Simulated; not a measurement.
The numbers below are computed, except where a source is named.
Dynamic dipole polarisability and lines of the molybdenum ion Mo24+, [Ar]. Code: a radial shooting solver on a logarithmic mesh with Libxc functionals. Model: scalar-relativistic Kohn-Sham, exchange-only LDA, spin-unpolarised, spherical densities, finite nucleus; Fermi nuclear charge, rms radius of each element as measured or else 0.836 A^(1/3) + 0.57 fm. Time-dependent linear response with the Hartree and adiabatic exchange-only LDA kernel, continuum included through the Sternheimer equations, no spin-orbit coupling, so fine structure and intercombination lines are absent. Lines are the poles of the dipole polarisability below minus the highest occupied eigenvalue, found on a grid refined at the orbital gaps; the lowest seven at most are given, and weak or close lines can be missed. The first line takes the name of the lowest orbital gap if no other gap lies below it; otherwise a line is named after a gap within 0.6 % of it, if that gap stands alone.

| photon energy (eV) | alpha (bohr^3) |
|---|---|
| 0 | 0.04490 |
| 61.104 | 0.05105 |
| 183.31 | -0.1480 |
| 305.52 | -0.007252 |
| 427.73 | 0.003951 |
| 549.93 | 0.01671 |
| 672.14 | -0.5213 |
| 794.35 | -0.006562 |
| 916.56 | -0.01020 |
| 1038.8 | -0.003474 |
| 1161.0 | -0.008635 |

Lines (eV, oscillator strength): 164.30 (7.546 nm, 3p-3d), f = 1.39; 582.61 (2.128 nm, 3p-4s), f = 0.309; 670.22 (1.850 nm, 3p-4d), f = 1.84; 712.44 (1.740 nm, 3s-4p), f = 0.490; 847.87 (1.462 nm, 3p-5s), f = 0.0715; 890.04 (1.393 nm, 3p-5d), f = 0.574; 958.65 (1.293 nm, 3s-5p), f = 0.141. Higher lines, where found, are left out when the end of the mesh affects them. Those listed give 96 % of the static polarisability (sum of f/w^2). Orbital energy gaps for comparison: 3p-3d 130.08 eV; 3p-4s 581.03 eV; 3p-4d 668.35 eV; 3s-4p 711.01 eV; 3p-5s 847.14 eV.

The run behind this took 4.1 s on one thread (processor not recorded).
